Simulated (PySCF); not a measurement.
From one molecule to another.

First species: C₇H₉F.
SMILES: `FC1=CC(CC)=CC1`

Second species: C3H6N (charge +1).
InChI=1S/C3H6N/c1-3-4-2/h1-2H3/q+1

Levels: CAM-B3LYP/def2-SVPD for HOMO energy, LUMO energy, HOMO–LUMO gap, static isotropic polarisability and electronic spatial extent ⟨r²⟩ about the centre of nuclear charge; TDDFT CAM-B3LYP/def2-SVPD for lowest singlet excitation; PBE0-D3(BJ)/def2-SVP for rotational constant A and rotational constant C. Geometries: PBE0-D3(BJ)/def2-SVP. All species are isolated and taken at one optimised geometry, non-relativistic unless stated; the electronic structure was computed with PySCF and density fitting.

The conformers computed, where there is a choice (atom-mapped SMILES and torsion angles):
- `[CH3:1][CH2:2][C:3]1=[CH:4][CH2:5][C:6]([F:7])=[CH:8]1`: C1–C2–C3–C4 -114°

```tsv
property	column X	column Y
HOMO energy	-17.07 eV	-7.47 eV
LUMO energy	-4.80 eV	0.63 eV
HOMO–LUMO gap	12.27 eV	8.10 eV
lowest singlet excitation	7.55 eV	5.04 eV
static isotropic polarisability	39.9 au	81.0 au
electronic spatial extent ⟨r²⟩ about the centre of nuclear charge	363 bohr²	1126 bohr²
rotational constant A	77.264 GHz	4.522 GHz
rotational constant C	3.572 GHz	1.041 GHz
```

(1) Which column belongs to which species?

(2) How does each property change from the first species to the second?

Results:

(1) Column X is the second species and column Y the first. The first has 17 atoms and 60 electrons, the second 10 and 30; their charges are 0 and +1, their HOMO energies -7.47 eV and -17.07 eV.

(2) HOMO energy -9.60 eV; LUMO energy -5.43 eV; HOMO–LUMO gap +4.17 eV; lowest singlet excitation +2.51 eV; static isotropic polarisability -41.1 au; electronic spatial extent ⟨r²⟩ about the centre of nuclear charge -763 bohr²; rotational constant A +72.742 GHz; rotational constant C +2.531 GHz.

On the first: No computed singlet falls in the visible range (750 to 380 nm, 1.65 to 3.26 eV); S1 lies 1.78 eV above its blue end. The principal polarisabilities are 61.4, 80.6 and 100.9 au; their mean is the isotropic value.

On the second: The principal polarisabilities are 29.7, 29.7 and 60.5 au; their mean is the isotropic value. S1 lies 4.72 eV below the HOMO–LUMO gap.

Wall-clock times with 10 to 17 atoms in the input: PBE0-D3(BJ)/def2-SVP geometry optimisation (2 runs), 11 to 49 s each; TDDFT CAM-B3LYP/def2-SVPD (2 runs), 27 to 58 s each. They ran on one thread of Arm Neoverse V1 or Arm Neoverse V2. Each time covers all that its run computed. The hosts were shared with other jobs, which can slow a run.
